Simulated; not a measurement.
The gradient vanishes at this geometry of [HfCl3]+ (point group C3v).

```xyz
4

Hf     0.1420     0.5117     0.3067
Cl     1.9946    -0.4526    -0.5776
Cl    -0.8468    -1.0092     1.6680
Cl    -1.2898     0.9500    -1.3969
```
Charge +1, spin multiplicity 1.

A frequency calculation with PBE/def2-TZVP with def2 ECPs, restricted as run follows. What does it show?

Minimum. Vibrational wavenumbers (cm⁻¹): 90, 113, 114, 421, 426, 426. Spin–orbit coupling is left out, which matters for heavy atoms.
